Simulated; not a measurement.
Problem. The mean radii <r> (bohr) of the occupied orbitals of an atom or ion are listed with their occupations. Method: Dirac Kohn-Sham, PBEsol, spin-unpolarised, spherical densities, point nucleus; computed with a radial shooting solver on a logarithmic mesh with Libxc functionals.

orbital     occ.      <r>
1s1/2          2  0.01364
2s1/2          2  0.05650
2p1/2          2  0.04577
2p3/2          4  0.05600
3s1/2          2   0.1471
3p1/2          2   0.1383
3p3/2          4   0.1567
3d3/2          4   0.1351
3d5/2          6   0.1405
4s1/2          2   0.3200
4p1/2          2   0.3184
4p3/2          4   0.3550
4d3/2          4   0.3517
4d5/2          6   0.3627
4f5/2          6   0.3521
4f7/2          8   0.3575
5s1/2          2   0.6675
5p1/2          2   0.6948
5p3/2          4   0.7742
5d3/2          4   0.8684
5d5/2          6   0.8966
6s1/2          2    1.468
6p1/2          2    1.631
6p3/2          4    1.844
5f5/2    1.28571    1.398
5f7/2    1.71429    1.432

Name the element and its charge. Open shells, if any, are shared by 2j + 1.

Solution. Z = 92, uranium, charge +3: U3+ in [Rn] 5f3. The 1s radius gives Z: for a bare nucleus <r> = (2 gamma + 1)/(2Z) with gamma = sqrt(1 - (Z/c)^2), 0.01349 bohr for Z = 92, and screening makes it slightly larger (0.01364 here). The occupations add up to 89, and the charge is Z minus that.

The calculation behind this took 0.28 s (wall time) on one thread (processor not recorded).
